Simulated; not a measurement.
C$_{3}$H$_{5}$BrSi (`[SiH3]C#CCBr`). Total charge 0; spin multiplicity 1. The structure was optimised at the PBE0-D4/def2-TZVP level.

```xyz
10

Si   -0.763   -1.238   -1.755
C    -0.209   -0.264   -0.320
C     0.164    0.383    0.630
C     0.594    1.149    1.766
Br    2.336    1.986    1.464
H    -0.878   -0.352   -2.939
H     0.220   -2.315   -2.031
H    -2.086   -1.839   -1.453
H    -0.093    1.965    1.986
H     0.714    0.525    2.651
```

What is the dipole moment at ωB97M-V/def2-TZVPP? (An estimate is asked.)

Computed: 1.47 D, with components (-1.21, -0.32, 0.77) D in this frame, pointing from negative to positive charge.

And with PBE, r2SCAN, B3LYP? (Best estimate.)

The program gave: PBE 1.45 D, r2SCAN 1.54 D, B3LYP 1.49 D.

Give the Mulliken charges with ωB97M-V, r2SCAN, B3LYP in def2-TZVPP. (Best estimate.)

The calculation gave: 
| atom | ωB97M-V | r2SCAN | B3LYP |
| --- | --- | --- | --- |
| Si1 | 0.25 | 0.41 | 0.34 |
| C2 | -0.05 | 0.09 | -0.04 |
| C3 | -0.16 | -0.27 | -0.14 |
| C4 | -0.26 | -0.16 | -0.20 |
| Br5 | -0.07 | -0.12 | -0.10 |
| H6 | -0.02 | -0.06 | -0.05 |
| H7 | -0.02 | -0.06 | -0.05 |
| H8 | -0.02 | -0.06 | -0.06 |
| H9 | 0.17 | 0.12 | 0.16 |
| H10 | 0.17 | 0.12 | 0.16 |

B3LYP here is the variant with VWN-RPA as its local correlation; programs differ in this.

Wall times of runs on this molecule (10 atoms): PBE0-D4/def2-TZVPP single point, 4.1 s; wB97M-V/def2-TZVPP single point, 15 s; PBE0-D4/def2-TZVP relaxation, 34 s. They ran on 4 threads of Arm Neoverse V1. The hosts were shared, so the times are rough. The program was a development build.
